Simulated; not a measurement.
All-electron atom: Rg in [Rn] 5f14 6d10 7s1 (a chosen configuration; the ground configuration is not known).

Calculated with a radial shooting solver on a logarithmic mesh with Libxc functionals: scalar-relativistic Kohn-Sham, LDA (Slater exchange, Perdew-Wang correlation), spin-unpolarised, spherical densities, finite nucleus; Fermi nuclear charge, rms radius 6.05 fm (estimated from 0.836 A^(1/3) + 0.57 fm).

Energy parts (eV):
part                       energy
total                 -1245180.87
kinetic                1633980.49
electron-nucleus      -3306968.33
Hartree                 445484.96
exchange-correlation    -17677.98

Orbitals (lengths in bohr, moments of r in powers of bohr; <r^-3> diverges for s and p1/2; r(max) is where P^2 peaks):
| orbital | occ. | eigenvalue (eV) | <r^-3> | <r> | <r^2> | r(max) |
|---|---|---|---|---|---|---|
| 1s | 2 | -187345.5 | - | 0.009989 | 0.0001454 | 0.005409 |
| 2s | 2 | -37959.98 | - | 0.04193 | 0.002116 | 0.03495 |
| 2p | 6 | -28727.09 | 111100 | 0.04206 | 0.002182 | 0.03225 |
| 3s | 2 | -10140.45 | - | 0.1094 | 0.01376 | 0.1010 |
| 3p | 6 | -7673.996 | 29110 | 0.1187 | 0.01640 | 0.1093 |
| 3d | 10 | -6143.433 | 2591 | 0.1095 | 0.01400 | 0.09049 |
| 4s | 2 | -2873.294 | - | 0.2334 | 0.06151 | 0.2239 |
| 4p | 6 | -2074.811 | 8412 | 0.2613 | 0.07754 | 0.2500 |
| 4d | 10 | -1492.705 | 705.2 | 0.2699 | 0.08364 | 0.2528 |
| 4f | 14 | -947.5977 | 165.5 | 0.2564 | 0.07580 | 0.2130 |
| 5s | 2 | -732.9736 | - | 0.4611 | 0.2378 | 0.4465 |
| 5p | 6 | -467.1982 | 2395 | 0.5330 | 0.3188 | 0.5108 |
| 5d | 10 | -256.2461 | 176.2 | 0.6028 | 0.4115 | 0.5625 |
| 5f | 14 | -63.3048 | 29.34 | 0.7302 | 0.6217 | 0.6261 |
| 6s | 2 | -126.3458 | - | 0.9502 | 1.006 | 0.8905 |
| 6p | 6 | -56.4613 | 461.0 | 1.197 | 1.608 | 1.084 |
| 6d | 10 | -6.6139 | 16.89 | 1.860 | 4.105 | 1.445 |
| 7s | 1 | -8.6135 | - | 2.568 | 7.508 | 2.155 |

The highest occupied level is 6d at -6.614 eV. The density falls to 0.001 e/bohr^3 at r = 4.35 bohr. The electron density at the nucleus is 3.678e+07 e/bohr^3 (large components only).

The run behind this needed 2.6 s of wall time on one thread (processor not recorded).
